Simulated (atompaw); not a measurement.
## Building the PAW (atompaw) potential for Np (Z = 93) (LDA (PW92), scalar-relativistic).

atompaw 4.2.0.5 input, output lines left out:

```
Np 93
LDA-PW scalarrelativistic loggrid 2001 logderivrange -3 5 201
7 7 6 5 0 0
7 0 1
7 1 0
6 2 1
5 3 4
0 0 0
c
c
c
c
c
c
v
c
c
c
c
c
v
c
c
c
v
c
v
3
3.00 2.60 2.05 1.85
y
0.3
n
y
0.05
n
y
0.9
n
y
-0.4
n
custom polynom2 7 10 vanderbiltortho sinc
bessel
3.00
3.00
3.00
3.00
3.00
3.00
3.00
3.00
```

Poles of the logarithmic derivatives, all-electron (AE) and pseudo (PS). s: poles at 1.9 (AE) and -1.9, 1.8 (PS) Ry. p: poles at -2.0, 3.7 (AE) and -1.9, 3.6 (PS) Ry. d: poles at 0.4 (AE) and 0.4 (PS) Ry. f: poles at -0.7, 3.4 (AE) and -0.7 (PS) Ry. Test radius 3.02 bohr.

- Cutoffs needed: 18 Ry and 40 Ry (the cutoffs (Ry, on a coarse ladder) from which the occupation-weighted sum of valence levels, in a spherical-Bessel basis at the reference potential, stays within 10 and 1 mRy of its value at 400 Ry)
- Ghost test: ghost states, extra bound levels that the all-electron valence spectrum of the same l lacks: p at -29.1 eV, s at -25.8 eV; a true bound ghost makes a file unfit for plane-wave use (spherical-Bessel basis up to 400 Ry, 20 bohr box)
- Lowest eigenvalue of the overlap operator: 0.31 (s channel)
- Overlap eigenvalues printed by atompaw (projector basis): 0.179, 1.38, 2.42, 6.52, 142, 198, 2.04e+04, 2.9e+04
- Share of each valence orbital outside the PAW sphere: 7s 70 %, 7p 91 %, 6d 40 %, 5f 3 %

Cost: the atompaw run behind this needed 23 s on one thread (processor not recorded).
